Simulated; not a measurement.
Coupled-cluster diagnostics for the cluster VSe₂ (the lowest doublet isomer of a short search).

Geometry of the doublet (PBE-D4/def2-TZVP):

```xyz
3

V     0.7283   -0.0025    0.3846
Se   -1.0236    1.1000    1.0635
Se    0.2953   -1.0976   -1.4481
```

Correlated methods freeze 23 core orbitals; core or outer-core shells of V, Se are correlated, in sets that lack core-valence functions. The structure comes from a short search, and lower isomers may exist.

Geometry of the charge 0 quartet (PBE-D4/def2-TZVP):

| atom | x (Å) | y (Å) | z (Å) |
| --- | --- | --- | --- |
| V1 | 0.356 | 0.954 | -0.115 |
| Se2 | 1.316 | -1.062 | -0.176 |
| Se3 | -1.671 | 0.108 | 0.291 |

(1) Estimate the CCSD(T) correlation energy, the shares of MP2 and (T), T1 and the reference's ⟨S²⟩ for: charge 0, doublet, own geometry in def2-SVP; charge 0, quartet, own geometry in def2-SVP; and the rough time on 2 threads of AMD EPYC 7R43 on a shared host.

Answers

(1) 
| state | basis | correlation (eV) | MP2 share (%) | (T) share (%) | T1 | ⟨S²⟩ (pure) | wall time | remarks |
| --- | --- | --- | --- | --- | --- | --- | --- | --- |
| charge 0, doublet, own geometry | def2-SVP | -20.593 | 85.8 | 5.7 | 0.081 | 2.57 (0.75) | 48 s | flagged by the program, large T1, spin-contaminated |
| charge 0, quartet, own geometry | def2-SVP | -19.680 | 88.4 | 4.7 | 0.066 | 4.59 (3.75) | 1.8 min | large T1, spin-contaminated |
Customary marks for T1 are 0.02 (closed shells), 0.045 (open shells) and about 0.05 (3d metals). T1 exceeds 0.02 in 2 of 2 rows and 0.045 in 2; the higher it lies, the less the single-reference result can be trusted.
